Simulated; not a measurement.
Results of a calculation; reference values are marked as such.
Mn, configuration [Ar] 3d5 4s2 (the NIST ground configuration).

Level of theory: non-relativistic Kohn-Sham, PBE, spin-polarised, spherical densities, point nucleus; open shells are filled with parallel spins first (a radial shooting solver on a logarithmic mesh with Libxc functionals).

Energy parts (hartree):
total: -1150.75609
kinetic: 1149.83525
electron-nucleus: -2734.83160
Hartree: 486.03210
exchange-correlation: -51.79184

Orbitals (lengths in bohr, moments of r in powers of bohr; <r^-3> diverges for s and p1/2):
| orbital | occ. | eigenvalue (hartree) | <r> | <r^-3> |
|---|---|---|---|---|
| 1s up | 1 | -234.1952 | 0.06157 | - |
| 1s down | 1 | -234.1956 | 0.06157 | - |
| 2s up | 1 | -26.92191 | 0.2827 | - |
| 2s down | 1 | -26.84356 | 0.2822 | - |
| 2p up | 3 | -23.06597 | 0.2485 | 403.7 |
| 2p down | 3 | -23.00728 | 0.2479 | 405.3 |
| 3s up | 1 | -3.14894 | 0.8596 | - |
| 3s down | 1 | -2.95971 | 0.8631 | - |
| 3p up | 3 | -2.05000 | 0.9066 | 49.55 |
| 3p down | 3 | -1.86411 | 0.9136 | 48.67 |
| 3d up | 5 | -0.30880 | 1.182 | 4.149 |
| 3d down | 0 | -0.14679 | 1.352 | 3.674 |
| 4s up | 1 | -0.19904 | 3.045 | - |
| 4s down | 1 | -0.16233 | 3.316 | - |

The highest occupied level is 4s down at -4.417 eV. The density falls to 0.001 e/bohr^3 at r = 4.57 bohr. Virial ratio -V/T = 2.00080. The electron density at the nucleus is 1.057e+04 e/bohr^3. Spin moment in Bohr magnetons: 5.

Time and hardware: the calculation behind this took 0.18 s of wall time on one thread (processor not recorded).
